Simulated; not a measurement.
A geometry optimisation was started from the structure below. C3H10Ge (intended: SMILES C[CH2][GeH2][CH3]), force-field geometry of the drawing.

```xyz
14

C      1.6028     0.5642    -0.6307
C      1.0419     0.1708     0.7280
Ge    -0.5606    -0.9203     0.5199
C     -1.9577     0.1162    -0.3494
H      2.5252     1.1663    -0.4916
H      0.8621     1.1730    -1.1908
H      1.8542    -0.3434    -1.2194
H      1.8022    -0.4111     1.2902
H      0.7862     1.0833     1.3065
H     -0.2310    -2.1683    -0.3378
H     -1.0553    -1.3692     1.9182
H     -2.1599     1.0321     0.2428
H     -2.8818    -0.4936    -0.4161
H     -1.6283     0.4000    -1.3698
```
Charge 0, spin multiplicity 1.

Calculation: PBE0/def2-TZVP, restricted.

After 8 energy evaluations the energy has fallen by 7.21 kJ/mol and the intended bonds are there. The end point (C1): minimum.

Final geometry:
```xyz
14

C      1.6514     0.5860    -0.6309
C      1.0597     0.1604     0.7061
Ge    -0.5787    -0.9102     0.5380
C     -1.9998     0.1019    -0.3494
H      2.5651     1.1722    -0.4974
H      0.9533     1.2017    -1.2043
H      1.9063    -0.2787    -1.2496
H      1.7825    -0.4299     1.2763
H      0.8234     1.0350     1.3198
H     -0.2705    -2.1836    -0.2822
H     -1.0589    -1.3499     1.9384
H     -2.2382     1.0016     0.2204
H     -2.9032    -0.5040    -0.4314
H     -1.6926     0.3975    -1.3537
```

Bonds are judged by distance (1.2 times the sum of covalent radii, 1.32 for bridging hydrogen, 1.5 where pieces are held stiffly; atoms across a flat four-ring of two O, N, S or halogen bridges, and doubly bridged s-block atoms, are not joined).
